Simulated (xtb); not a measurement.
xtb input (GFN1-xTB):

```bash
xtb mol.xyz --gfn 1 --sp --chrg 0 --uhf 1
```
mol.xyz:
```
6

O     -1.07650537     0.50257795     0.25892000
C     -0.19323130    -0.40550823    -0.11439835
O      1.15931922    -0.02806309    -0.16211877
H     -0.45136067    -0.82467520    -1.10735339
H     -0.32380733    -1.26598751     0.59018815
H      1.27204489     0.72759333     0.42914546
```

Output:

```
           -------------------------------------------------
          |                Calculation Setup                |
           -------------------------------------------------

           -------------------------------------------------
          |                 G F N 1 - x T B                 |
           -------------------------------------------------

        Reference                      10.1021/acs.jctc.7b00118
      * Hamiltonian:
        H0-scaling (s, p, d)           1.850000    2.250000    2.000000
        zeta-weighting                 0.000000
      * Dispersion:
        s8                             2.400000
        a1                             0.630000
        a2                             5.000000
        s9                             0.000000
      * Repulsion:
        kExp                           1.500000
        rExp                           1.000000
      * Coulomb:
        alpha                          2.000000
        third order                    atomic
        anisotropic                    false
      * Halogen bond correction:
        rad-scale                      1.300000
        damping                        0.440000

          ...................................................
          :                      SETUP                      :
          :.................................................:
          :  # basis functions                  18          :
          :  # atomic orbitals                  18          :
          :  # shells                           12          :
          :  # electrons                        19          :
          :  # halogen bonds                     0          :
          :  max. iterations                   250          :
          :  Hamiltonian                  GFN1-xTB          :
          :  restarted?                      false          :
          :  GBSA solvation                  false          :
          :  PC potential                    false          :
          :  electronic temp.          300.0000000     K    :
          :  accuracy                    1.0000000          :
          :  -> integral cutoff          0.2500000E+02      :
          :  -> integral neglect         0.1000000E-07      :
          :  -> SCF convergence          0.1000000E-05 Eh   :
          :  -> wf. convergence          0.2000000E-04 e    :
          :  Broyden damping             0.4000000          :
          :  net charge                          0          :
          :  unpaired electrons                  1          :
          ...................................................

 iter      E             dE          RMSdq      gap      omega  full diag
   1    -13.0106491 -0.130106E+02  0.675E+00    8.55       0.0  T
   2    -13.0860346 -0.753856E-01  0.399E+00    7.48       1.0  T
   3    -13.0900310 -0.399640E-02  0.220E+00    8.18       1.0  T
   4    -13.0964275 -0.639646E-02  0.535E-01    7.81       1.0  T
   5    -13.0985207 -0.209322E-02  0.410E-02    7.95       1.0  T
   6    -13.0985217 -0.102073E-05  0.285E-02    7.94       1.4  T
   7    -13.0985292 -0.748593E-05  0.474E-03    7.94       8.6  T
   8    -13.0985294 -0.187877E-06  0.991E-04    7.94      41.2  T
   9    -13.0985294 -0.422190E-08  0.407E-04    7.94     100.2  T
  10    -13.0985294 -0.925340E-09  0.246E-05    7.94    1662.6  T
  11    -13.0985294 -0.282618E-11  0.128E-05    7.94    3186.9  T

   *** convergence criteria satisfied after 11 iterations ***

         #    Occupation            Energy/Eh            Energy/eV
      -------------------------------------------------------------
         1        2.0000           -0.8160174             -22.2050
       ...           ...                  ...                  ...
         4        2.0000           -0.6394924             -17.4015
         5        2.0000           -0.6253317             -17.0161
         6        2.0000           -0.6175556             -16.8045
         7        2.0000           -0.5521613             -15.0251
         8        2.0000           -0.5270956             -14.3430
         9        2.0000           -0.4845600             -13.1855
        10        1.0000           -0.4491061             -12.2208 (HOMO)
        11                         -0.1572659              -4.2794 (LUMO)
        12                         -0.1232842              -3.3547
        13                         -0.1104636              -3.0059
        14                          0.0934853               2.5439
        15                          0.1819577               4.9513
       ...                                ...                  ...
        18                          0.3707495              10.0886
      -------------------------------------------------------------
                  HL-Gap            0.2918402 Eh            7.9414 eV
             Fermi-level           -0.3850095 Eh          -10.4766 eV

 SCC (total)                   0 d,  0 h,  0 min,  0.005 sec
 SCC setup                      ...        0 min,  0.000 sec (  2.339%)
 Dispersion                     ...        0 min,  0.000 sec (  1.130%)
 classical contributions        ...        0 min,  0.000 sec (  0.477%)
 integral evaluation            ...        0 min,  0.001 sec ( 21.549%)
 iterations                     ...        0 min,  0.002 sec ( 35.230%)
 molecular gradient             ...        0 min,  0.002 sec ( 35.606%)
 printout                       ...        0 min,  0.000 sec (  3.398%)

         :::::::::::::::::::::::::::::::::::::::::::::::::::::
         ::                     SUMMARY                     ::
         :::::::::::::::::::::::::::::::::::::::::::::::::::::
         :: total energy             -13.029375056659 Eh    ::
         :: gradient norm              0.049900077958 Eh/a0 ::
         :: HOMO-LUMO gap              7.941376923830 eV    ::
         ::.................................................::
         :: SCC energy               -13.098529394736 Eh    ::
         :: -> electrostatic           0.094217705459 Eh    ::
         :: repulsion energy           0.070040044955 Eh    ::
         :: dispersion energy         -0.000885706877 Eh    ::
         :: halogen bond corr.         0.000000000000 Eh    ::
         :: add. restraining           0.000000000000 Eh    ::
         :: total charge              -0.000000000000 e     ::
         :::::::::::::::::::::::::::::::::::::::::::::::::::::

           -------------------------------------------------
          |                Property Printout                |
           -------------------------------------------------

    * Orbital Energies and Occupations

         #    Occupation            Energy/Eh            Energy/eV
      -------------------------------------------------------------
         1        2.0000           -0.8160174             -22.2050
         2        2.0000           -0.7806859             -21.2435
         3        2.0000           -0.6971525             -18.9705
         4        2.0000           -0.6394924             -17.4015
         5        2.0000           -0.6253317             -17.0161
         6        2.0000           -0.6175556             -16.8045
         7        2.0000           -0.5521613             -15.0251
         8        2.0000           -0.5270956             -14.3430
         9        2.0000           -0.4845600             -13.1855
        10        1.0000           -0.4491061             -12.2208 (HOMO)
        11                         -0.1572659              -4.2794 (LUMO)
        12                         -0.1232842              -3.3547
        13                         -0.1104636              -3.0059
        14                          0.0934853               2.5439
        15                          0.1819577               4.9513
Note: The following floating-point exceptions are signalling: IEEE_DENORMAL
normal termination of xtb
        16                          0.2494246               6.7872
        17                          0.3311736               9.0117
        18                          0.3707495              10.0886
      -------------------------------------------------------------
                  HL-Gap            0.2918402 Eh            7.9414 eV
             Fermi-level           -0.3850095 Eh          -10.4766 eV

  Mulliken/CM5 charges         n(s)   n(p)   n(d)
     1O    -0.51449 -0.57445   1.773  4.742  0.000
     2C     0.45177  0.40608   0.951  2.597  0.000
     3O    -0.54104 -0.75066   1.706  4.835  0.000
     4H     0.10878  0.17888   0.891  0.000  0.000
     5H     0.12283  0.19226   0.877  0.000  0.000
     6H     0.37216  0.54790   0.628  0.000  0.000

Wiberg/Mayer (AO) data.
largest (>0.10) Wiberg bond orders for each atom

 ---------------------------------------------------------------------------
     #   Z sym  total        # sym  WBO       # sym  WBO       # sym  WBO
 ---------------------------------------------------------------------------
     1   8 O    1.678 --     2 C    1.285     3 O    0.154     5 H    0.121
     2   6 C    3.896 --     1 O    1.285     3 O    0.973     4 H    0.839
                             5 H    0.801
     3   8 O    2.017 --     2 C    0.973     6 H    0.850     1 O    0.154
     4   1 H    0.995 --     2 C    0.839
     5   1 H    0.980 --     2 C    0.801     1 O    0.121
     6   1 H    0.879 --     3 O    0.850
 ---------------------------------------------------------------------------

Topologies differ in total number of bonds
Writing topology from bond orders to xtbtopo.mol

 dipole moment from electron density (au)
     X       Y       Z
   0.5085  -0.7745   0.1333  total (Debye):    2.379

           -------------------------------------------------
          | TOTAL ENERGY              -13.029375056659 Eh   |
          | GRADIENT NORM               0.049900077958 Eh/α |
          | HOMO-LUMO GAP               7.941376923830 eV   |
           -------------------------------------------------

------------------------------------------------------------------------
------------------------------------------------------------------------
 total:
 SCF:
```
